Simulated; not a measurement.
Species: At-. Configuration: [Rn].

All-electron calculation, scalar-relativistic Kohn-Sham, PBEsol, spin-polarised, spherical densities, finite nucleus; Fermi nuclear charge, rms radius 5.5391 fm; hard spherical wall at 1.5 bohr. Program: a radial shooting solver on a logarithmic mesh with Libxc functionals.

Energy parts (eV):
| part | energy |
|---|---|
| total | -619173.52 |
| kinetic | 718845.24 |
| electron-nucleus | -1580460.99 |
| Hartree | 253860.07 |
| exchange-correlation | -11417.83 |

Orbitals (lengths in bohr, moments of r in powers of bohr; <r^-3> diverges for s and p1/2; r(max) is where P^2 peaks; r(90%) holds 90 % of the orbital's charge):
orbital  occ.  eigenvalue (eV)    r(max)  r(90%)  <1/r>  <r^-3>
1s          2        -95565.30  0.009306  0.0281  107.2       -
2s          2        -17129.27   0.05436   0.100  25.19       -
2p          6        -14539.22   0.04558  0.0961  21.85   34120
3s          2        -4011.119    0.1535   0.244  9.321       -
3p          6        -3276.427    0.1544   0.252  8.358    8005
3d         10        -2557.488    0.1259   0.237  7.818   947.8
4s          2        -786.2263    0.3446   0.524  4.010       -
4p          6        -547.5217    0.3654   0.569  3.574    1974
4d         10        -280.8535    0.3714   0.618  3.199   205.9
5s          2         -15.2178    0.7633    1.10  1.695       -
4f         14          10.4321    0.3337   0.705  2.777   41.50
5p          6          53.7353    0.8475    1.16  1.543   422.5
5d         10         142.2338    0.9405    1.21  1.437   47.87
5f          0         246.5302     1.022    1.24  1.423   13.60
6s          2         289.1679     1.166    1.29  1.634       -
6p          6         360.9408     1.192    1.30  1.669   642.3
6d          0         453.5817     1.215    1.31  1.710   87.22
7s          0         761.4923     1.290    1.34  1.879       -

The highest occupied level is 6p at 360.94 eV. The configuration is held as typed, so some empty levels lie below it. The pressure on the wall is 291000 GPa. Summed over all electrons, <r^2> = 29.71 bohr^2, which gives a Langevin (diamagnetic) susceptibility term of -23.5 x 10^-6 cm^3/mol. The electron density at the nucleus is 3.806e+06 e/bohr^3 (large components only). The density falls to 0.001 e/bohr^3 at r = 1.49 bohr.

The calculation behind this took 0.26 s (wall time) on one thread (processor not recorded).
